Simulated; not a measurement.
The protactinium ion Pa58+, 33 electrons, occupied as [Ar] 3d10 4s2 4p3 (the NIST ground configuration).

All-electron calculation, Dirac Kohn-Sham, PBE, spin-unpolarised, spherical densities, finite nucleus; open shells fill j = l - 1/2 first; Fermi nuclear charge, rms radius 5.6995 fm. Program: a radial shooting solver on a logarithmic mesh with Libxc functionals.

Energy parts (hartree):
total: -24556.1952
kinetic: 30417.3116
electron-nucleus: -58843.5595
Hartree: 4204.4591
exchange-correlation: -334.4066

Orbitals (lengths in bohr, moments of r in powers of bohr; r(max) is where P^2 peaks):
\begin{tabular}{lrrrrr}
orbital & occ. & eigenvalue (hartree) & <1/r> & <r^4> & r(max) \\ \hline
1s1/2 & 2 & -4263.963 & 120.1 & 2.080e-07 & 0.008290 \\
2s1/2 & 2 & -893.3739 & 30.35 & 0.00002815 & 0.04935 \\
2p1/2 & 2 & -866.8015 & 30.32 & 0.00001611 & 0.03529 \\
2p3/2 & 4 & -733.1478 & 22.54 & 0.00002979 & 0.04407 \\
3s1/2 & 2 & -311.2357 & 11.26 & 0.0009351 & 0.1381 \\
3p1/2 & 2 & -299.4029 & 11.17 & 0.0007866 & 0.1278 \\
3p3/2 & 4 & -267.4771 & 9.119 & 0.001201 & 0.1446 \\
3d3/2 & 4 & -249.0648 & 8.997 & 0.0007424 & 0.1110 \\
3d5/2 & 6 & -242.4428 & 8.578 & 0.0008376 & 0.1155 \\
4s1/2 & 2 & -151.3500 & 5.437 & 0.01298 & 0.2908 \\
4p1/2 & 2 & -146.1116 & 5.364 & 0.01245 & 0.2847 \\
4p3/2 & 1 & -135.1369 & 4.647 & 0.01693 & 0.3108 \\
\end{tabular}

The highest occupied level is 4p3/2 at -3677.3 eV. The density falls to 0.001 e/bohr^3 at r = 0.77 bohr. For comparison, the ionisation energy in NIST's Atomic Spectra Database is 3709 eV (theoretical). In exact Kohn-Sham theory the highest level is minus the ionisation energy, but local and semilocal functionals leave it too shallow, through self-interaction and a potential that decays too fast; potentials with the right tail come closer. Summed over all electrons, <r^2> = 0.9432 bohr^2, which gives a Langevin (diamagnetic) susceptibility term of -0.747 x 10^-6 cm^3/mol. The electron density at the nucleus is 5.734e+06 e/bohr^3.

Beside tabulated values, note that spin-unpolarised runs miss the spin-polarisation part of the exchange energy of open shells.

Timing: the run behind this took 0.1 s on one thread (processor not recorded).
